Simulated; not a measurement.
Species: Hs II. Configuration: [Rn] 5f14 6d5 7s1 7d1 (not the ground configuration). Method: scalar-relativistic Kohn-Sham, PBEsol, spin-polarised, spherical densities, finite nucleus; open shells are filled with parallel spins first (spin-orbit coupling, left out, can overturn this in heavy ions); Fermi nuclear charge, rms radius 5.97 fm (estimated from 0.836 A^(1/3) + 0.57 fm); computed with a radial shooting solver on a logarithmic mesh with Libxc functionals.

Radial electron density D(r) = 4 pi r^2 rho(r):

| r (bohr) | D(r) (e/bohr) | spin D(r) |
|---|---|---|
| 0.0007707 | 41.23 | 0.00162 |
| 0.001087 | 59.24 | 0.00226 |
| 0.001521 | 81.81 | 0.00298 |
| 0.002129 | 108.4 | 0.00369 |
| 0.003003 | 136.5 | 0.00410 |
| 0.004202 | 158.5 | 0.00377 |
| 0.00588 | 167.0 | 0.00229 |
| 0.008228 | 158.6 | -0.000179 |
| 0.01161 | 143.2 | -0.00201 |
| 0.01624 | 148.8 | 0.000703 |
| 0.02273 | 188.9 | 0.0130 |
| 0.03206 | 223.4 | 0.0437 |
| 0.04486 | 198.9 | 0.106 |
| 0.06277 | 178.7 | 0.182 |
| 0.08784 | 218.1 | 0.128 |
| 0.1239 | 187.0 | -0.0285 |
| 0.1734 | 149.9 | 0.190 |
| 0.2426 | 167.2 | 0.239 |
| 0.3422 | 89.52 | 0.0589 |
| 0.4789 | 67.07 | 0.635 |
| 0.6701 | 56.06 | 0.140 |
| 0.9377 | 29.56 | 0.598 |
| 1.323 | 14.59 | 3.09 |
| 1.851 | 5.979 | 3.60 |
| 2.59 | 1.975 | 1.79 |
| 3.654 | 0.4369 | 0.434 |
| 5.113 | 0.2233 | 0.223 |
| 7.154 | 0.1590 | 0.159 |
| 10.01 | 0.03408 | 0.0341 |
| 14.12 | 0.001604 | 0.00160 |

D(r) has 5 maxima, at r = 0.00588, 0.0331, 0.0952, 0.226, 0.519 bohr, and minima at 0.0131, 0.0584, 0.164, 0.439 bohr, inside which lie 1.78, 10.54, 30.35, 63.01 electrons.

Timing: the run behind this took 0.36 s on one thread (processor not recorded).
